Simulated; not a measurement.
Results of a calculation; reference values are marked as such.
Neutral dubnium inside a hard spherical wall (all orbitals vanish at R), configuration held at [Rn] 5f14 6d3 7s2 and not refilled when levels cross. Code: a radial shooting solver on a logarithmic mesh with Libxc functionals. Model: scalar-relativistic Kohn-Sham, LDA (Slater exchange, VWN5 correlation), spin-unpolarised, spherical densities, finite nucleus; Fermi nuclear charge, rms radius 5.96 fm (estimated from 0.836 A^(1/3) + 0.57 fm). Eigenvalues in eV, with the zero of energy where the potential of the charges vanishes at infinity; a dash marks a level that is unbound or too diffuse for the functional's potential to be trusted. A positive occupied level is held by the wall or, in an anion where self-interaction has pushed it up, behind a barrier. The pressure on the wall is -dE/dV.

\begin{tabular}{lrrrrrrrrr}
R (bohr) & E (hartree) & kinetic (hartree) & e(6p) & e(5f) & e(7s) & e(6d) & e(7p, empty) & e(7d, empty) & pressure (GPa) \\ \hline
free & -39429.6143 & 49606.013 & -37.124 & -23.553 & -6.558 & -3.131 & -1.279 & - & 0 \\
12 & -39429.6143 & 49606.013 & -37.115 & -23.544 & -6.551 & -3.123 & -1.231 & 1.999 & 0.00113 \\
5 & -39429.4166 & 49607.122 & -33.348 & -19.577 & -2.851 & 0.436 & 6.092 & 20.353 & 22.8 \\
3.5 & -39428.1840 & 49612.509 & -25.257 & -10.581 & 11.166 & 10.322 & 29.213 & 57.756 & 401 \\
3 & -39426.4839 & 49619.759 & -18.557 & -3.059 & 26.769 & 19.726 & 52.622 & 90.409 & 1360 \\
2 & -39406.6038 & 49698.749 & 31.532 & 44.439 & 156.54 & 90.599 & 220.51 & 295.58 & 32100 \\
1.5 & -39342.1032 & 49929.510 & 157.99 & 132.41 & 450.54 & 256.35 & 565.42 & 680.17 & 273000 \\
\end{tabular}

Run times: 7 timed runs behind this took 0.16 to 0.21 s of wall time each (median 0.17 s), on one thread (processor not recorded).
